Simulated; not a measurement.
Species: Ds1.25+. Configuration: [Rn] 5f14 7s(up 0.5, down 0.5) 6d(up 4.5, down 3.25) (fractional occupations, a model configuration). Calculated with a radial shooting solver on a logarithmic mesh with Libxc functionals: scalar-relativistic Kohn-Sham, PBE, spin-polarised, spherical densities, finite nucleus; Fermi nuclear charge, rms radius 6.05 fm (estimated from 0.836 A^(1/3) + 0.57 fm).

Normalised radial functions P(r) = r R(r), r in bohr:

```
   r/bohr * 7s down (the largest magnitude, 0.746, reaches the edge; | marks zero)
 0.001348                             | *
 0.001841                             | *
 0.002515                             | *
 0.003436                             | *
 0.004657                             | *
 0.006362                             | *
 0.008691                             |*
  0.01178                             *
  0.01609                           * |
  0.02198                          *  |
  0.02979                          *  |
   0.0407                            *|
  0.05561                             | *
  0.07597                             |    *
    0.103                             |  *
   0.1407                          *  |
   0.1922                       *     |
   0.2604                             *
   0.3558                             |        *
    0.486                             |   *
   0.6587                   *         |
   0.8999                 *           |
    1.229                             |   *
     1.68                             |                     *
    2.276                             |                          *
     3.11                             |                  *
    4.248                             |       *
    5.758                             | *
    7.866                             *
```

7s down: eigenvalue -18.321 eV, 6 radial nodes at r = 0.0106, 0.0462, 0.120, 0.260, 0.529, 1.15 bohr, <r> = 2.46 bohr, 90 % of the charge inside 3.56 bohr.

The run behind this took 0.39 s of wall time on one thread (processor not recorded).
